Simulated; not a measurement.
Geometry (Å), basis def2-TZVPD:
```xyz
7

C      1.09174    -0.34821    -0.03577
C      0.01732     0.66578    -0.31665
O     -1.21541     0.11117     0.20111
H      0.83575    -1.37461    -0.42485
H      2.04688    -0.06428    -0.49245
H      1.28818    -0.50838     1.05510
H     -1.10191    -0.84747     0.36781
```

Output of a run of the program:

```
Functional definition: wB97X
integrals: 0.06 GiB planned
736 factors; their error is unknown
integrals: 0.09 GiB planned
290 factors; integrals over basis functions are off by at most 1.5e-5 eV
mean field: 0.81 GiB planned
mean field evaluation 1: about -4182.0597 eV, gradient 1.5e1 eV
mean field evaluation 2: about -4183.0464 eV, gradient 9.3e0 eV
mean field evaluation 4: about -4183.4899 eV, gradient 1.1e0 eV
mean field evaluation 8: about -4183.5036 eV, gradient 7.0e-2 eV
mean field evaluation 16: about -4183.4919 eV, gradient 7.9e-4 eV
mean field -4183.49185586 eV, -153.7404900302 hartree, gradient 2.6e-5 eV, S^2 0.759351; 0 other end points of the search recorded, 0 dependent functions left out
reference -4183.49182231 eV, -153.7404887971 hartree; 13, 12 occupied and 137, 138 virtual orbitals, 736 factors
Total energy: -4183.49182231 eV, -153.7404887971 hartree
```

Write an input that produces this run.

One answer among several that fit: 
Input:
```yaml
crystal:
  periodic: [false, false, false]
  atoms:
    - {symbol: C, position_ang: [1.09173741, -0.34821197, -0.03576528]}
    - {symbol: C, position_ang: [0.01731955, 0.66577813, -0.31664860]}
    - {symbol: O, position_ang: [-1.21540545, 0.11116659, 0.20111010]}
    - {symbol: H, position_ang: [0.83574936, -1.37460790, -0.42485430]}
    - {symbol: H, position_ang: [2.04688322, -0.06427930, -0.49245440]}
    - {symbol: H, position_ang: [1.28817898, -0.50837739, 1.05509734]}
    - {symbol: H, position_ang: [-1.10190973, -0.84746502, 0.36781380]}
basis:
  gaussian:
    orbitals: def2-TZVPD
hamiltonian:
  xc: {name: wB97X}
total_charge: -1
magnetization: {spin_polarized: true, initial_magnetization: 1}
```
